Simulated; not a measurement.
Reactions of `[OH][GeH2][F]`.

Gas-phase electronic energies from the program, PBE0-D4/def2-TZVP geometries. CCSD(T)/CBS adds triple-zeta CCSD(T) − MP2 to the extrapolated MP2 energy (def2 sets, frozen cores). This one scheme is used for every species. DFT in def2-TZVPP. def2 core potentials past Kr. For Ge, I outer-core shells are correlated without core-valence functions, which leaves a few kJ/mol of doubt a bond. Scalar relativity is left out up to krypton. Each species was taken in one conformer, which may not be the lowest.

```json
{"reaction": "`[OH][GeH2][F]` + HI → `[OH][GeH2][I]` + H–F", "ωB97X-V (kJ/mol)": "-8", "ωB97M-V (kJ/mol)": "-11"}
{"reaction": "`[OH][GeH2][F]` + `N[SiH](O)Cl` → `[OH][GeH2][NH][SiH](O)Cl` + H–F", "ωB97X-V (kJ/mol)": "46", "ωB97M-V (kJ/mol)": "43"}
{"reaction": "`[OH][GeH2][F]` + `[SiH3]S` → `[F][GeH2][SiH2]S` + H₂O", "ωB97X-V (kJ/mol)": "36", "ωB97M-V (kJ/mol)": "35"}
{"reaction": "`[OH][GeH2][F]` + CH₃NH₂ → `C[NH][GeH2][OH]` + H–F", "ωB97X-V (kJ/mol)": "64", "ωB97M-V (kJ/mol)": "61"}
{"reaction": "`[OH][GeH2][F]` + `O[SiH3]` → `[F][GeH2][O][SiH3]` + H₂O", "ωB97X-V (kJ/mol)": "-13", "ωB97M-V (kJ/mol)": "-13"}
{"reaction": "`[OH][GeH2][F]` + `BO` → `B[O][GeH2][F]` + H₂O", "ωB97X-V (kJ/mol)": "7", "ωB97M-V (kJ/mol)": "7"}
{"reaction": "`[OH][GeH2][F]` + `N=C[SiH3]` → `[F][GeH2]/[N]=C/[SiH3]` + H₂O", "ωB97X-V (kJ/mol)": "30", "ωB97M-V (kJ/mol)": "29"}
{"reaction": "`[OH][GeH2][F]` + `N[SiH](O)O` → `[OH][GeH2][NH][SiH](O)O` + H–F", "ωB97X-V (kJ/mol)": "41", "ωB97M-V (kJ/mol)": "38"}
{"reaction": "`[OH][GeH2][F]` + `C=CC` → `C=C[CH2][GeH2][F]` + H₂O", "ωB97X-V (kJ/mol)": "53", "ωB97M-V (kJ/mol)": "50"}
```

Question: Give the CCSD(T)/CBS values in the same order. (Estimate.)

Answer: the program gave: -21, 32, 29, 51, -18, 2, 23, 29, 42 kJ/mol.

Largest T1 diagnostic: 0.014, for `BO`.

Wall-clock times of runs on species here (2 to 13 atoms): PBE0-D4/def2-TZVPP single point (21 runs), 0.15 to 12 s each on 2 to 4 threads, plus one NVIDIA H100 GPU for 2 of the runs; PBE0-D4/def2-TZVP vibrational analysis (16 runs), 0.8 s to 3.7 min each on 2 to 4 threads. They ran on various AMD EPYC and Arm Neoverse processors (where recorded). Some hosts and some GPUs were shared with other jobs. The program was a development build.
